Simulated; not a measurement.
Results of a calculation; reference values are marked as such.
Dispersion coefficients C6 (hartree bohr^6) between ground-configuration atoms and ions, from the Casimir-Polder integral (3/pi) of alpha_A(iw) alpha_B(iw). Level of theory: scalar-relativistic Kohn-Sham, exchange-only LDA, spin-polarised, spherical densities, finite nucleus; open shells are filled with parallel spins first (spin-orbit coupling, left out, can overturn this in heavy ions); Fermi nuclear charge, rms radius of each element as measured or else 0.836 A^(1/3) + 0.57 fm (a radial shooting solver on a logarithmic mesh with Libxc functionals). Response by self-consistent Sternheimer equations with the Hartree and adiabatic exchange-only LDA kernel, the relativistic mass of each level held fixed and spin-orbit coupling left out. For heavy and open-shell atoms this level of theory can miss by tens of per cent.

C6       Lu   Lr2+   Ti3+   Md2+    Es+    Ir+
Lu     1981
Lr2+  511.0  173.7
Ti3+  69.76  29.83  6.236
Md2+  254.2  102.6  20.51  68.13
Es+   895.7  274.6  43.12  151.5  453.1
Ir+   546.3  188.2  32.33  111.2  296.0  205.0

Static polarisabilities (bohr^3): Lu ([Xe] 4f14 5d1 6s2) 229.6, Lr2+ ([Rn] 5f14 7s1) 24.39, Ti3+ ([Ar] 3d1) 2.401, Md2+ ([Rn] 5f13) 9.582, Es+ ([Rn] 5f11 7s1) 51.20, Ir+ ([Xe] 4f14 5d7 6s1) 24.84. The combination rule 2 Ca Cb / ((alpha_b/alpha_a) Ca + (alpha_a/alpha_b) Cb) gives 157.4 for Lu-Md2+, against 254.2 from the integral.

Cost: 6 timed runs behind this took 0.72 to 3.2 s of wall time each (median 2.8 s), on one thread (processor not recorded).
